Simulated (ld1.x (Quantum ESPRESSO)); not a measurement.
**Cutoff test, francium (Fr), PAW**

francium (Fr), PAW, made with ld1.x (Quantum ESPRESSO) 7.5 (PBE, scalar-relativistic). Core [Xe] 4f14 5d10, reference 6s2 6p6 6d0 7s0.5 7p0 (charge +0.5). Waves: 6s (bound): rcut 2.25, rcutus 2.50 bohr; 7s (bound): rcut 2.25, rcutus 2.50 bohr; 6p (bound): rcut 3.30, rcutus 3.55 bohr; 7p (bound, empty): rcut 3.30, rcutus 3.55 bohr; 6d (bound, empty): rcut 4.15, rcutus 4.60 bohr; 6d channel at 0.25 Ry: rcut 4.15, rcutus 4.60 bohr; 5f channel at -0.05 Ry: rcut 3.55, rcutus 4.10 bohr; 5f channel at 0.65 Ry: rcut 3.55, rcutus 4.10 bohr. Local part: all-electron potential smoothed inside 4.20 bohr (lloc = -1). Core correction: a·sin(br)/r model core inside 1.70 bohr. Augmentation charge: PSQ, inside the norm-conserving radii.

The pseudo-atom Hamiltonian at the reference potential is diagonalised in spherical Bessel functions j_l(qr) that vanish at 20 bohr, with q² up to the cutoff. All-electron valence levels (Ry): 6s -2.2738, 7s -0.2944, 6p -1.0775, 7p -0.1475, 6d -0.1465.

Question: How do the lowest levels (Ry) of each channel move with the cutoff, and are there ghosts?

Answer:

```json
{"cutoff (Ry)": "8", "s #1": "-2.2728", "s #2": "-0.2934", "s #3": "-0.0692", "p #1": "-1.0773", "p #2": "-0.1448", "d #1": "-0.1464", "f #1": "0.0059", "Σ f·Δε (mRy)": "3.6"}
{"cutoff (Ry)": "10", "s #1": "-2.2736", "s #2": "-0.2941", "s #3": "-0.0694", "p #1": "-1.0774", "p #2": "-0.1470", "d #1": "-0.1464", "f #1": "0.0059", "Σ f·Δε (mRy)": "1.2"}
{"cutoff (Ry)": "12", "s #1": "-2.2736", "s #2": "-0.2943", "s #3": "-0.0694", "p #1": "-1.0775", "p #2": "-0.1472", "d #1": "-0.1464", "f #1": "0.0059", "Σ f·Δε (mRy)": "0.5"}
{"cutoff (Ry)": "15", "s #1": "-2.2737", "s #2": "-0.2944", "s #3": "-0.0695", "p #1": "-1.0775", "p #2": "-0.1473", "d #1": "-0.1464", "f #1": "0.0059", "Σ f·Δε (mRy)": "0.3"}
{"cutoff (Ry)": "18", "s #1": "-2.2738", "s #2": "-0.2944", "s #3": "-0.0695", "p #1": "-1.0775", "p #2": "-0.1473", "d #1": "-0.1464", "f #1": "0.0059", "Σ f·Δε (mRy)": "0.1"}
{"cutoff (Ry)": "400", "s #1": "-2.2738", "s #2": "-0.2944", "s #3": "-0.0695", "p #1": "-1.0775", "p #2": "-0.1473", "d #1": "-0.1464", "f #1": "0.0059", "Σ f·Δε (mRy)": "0.0"}
```

Result: no extra level below or beside the all-electron valence levels (s, p, d, f tested); 10 mRy is reached at 8 Ry and 1 mRy at 12 Ry.

Test run stopped at test 2 of 7 (negative rho).

The calculation behind this needed 1.6 s of wall time on one thread (processor not recorded).
